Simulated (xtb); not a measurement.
Intended: C₅H₇O₂ (SMILES CC(=O)C=C(C)[O]), doublet, geometry from GFN2-xTB, GFN2-xTB with ALPB(water) (xtb).

xtb was given this input:
```
$ xtb mol.xyz --gfn 2 --chrg 0 --uhf 1 --alpb water --json

# file mol.xyz
15

C     2.56636558    0.23350474    0.29340626
C     1.14134918   -0.18250923   -0.02622152
O     0.91431250   -1.20721560   -0.66986851
C     0.10363900    0.64782749    0.41822252
C    -1.14751143    0.14875253    0.02773667
C    -2.37558627    0.95372990    0.41639609
O    -1.25186667   -0.89325361   -0.61805565
O    -1.25186667   -0.89325361   -0.61805565
H     3.17950392   -0.65557475    0.41212215
H     2.59938585    0.84111671    1.19153572
H     2.94708011    0.81008515   -0.54780527
H     0.24581702    1.55015865    0.97993400
H    -2.26541322    1.35016193    1.42097945
H    -3.25531962    0.31990336    0.35332843
H    -2.48015701    1.78006996   -0.28394117
```

The log (banner, timings and long lists left out):

```
   ID    Z sym.   atoms
    1    6 C      1, 2, 4-6
    2    8 O      3, 7, 8
    3    1 H      9-15

           -------------------------------------------------
          |                Calculation Setup                |
           -------------------------------------------------

########################################################################
[ERROR] Program stopped due to fatal error
-3- Some atoms in the start geometry are *very* close
-2- XTB REFUSES TO CONTINUE WITH THIS CALCULATION!
-1- Found *very* short distance of  0.000E+00 for O7-O8
########################################################################
```

Diagnose this run.

The line of atom 7 was pasted twice. The program stops before any SCF cycle: `-1- Found *very* short distance of  0.000E+00 for O7-O8`. Mend: delete the second copy.
```diff
 # file mol.xyz
-15
+14
-O    -1.25186667   -0.89325361   -0.61805565
```
The mended run converges to -22.33161 Eh.
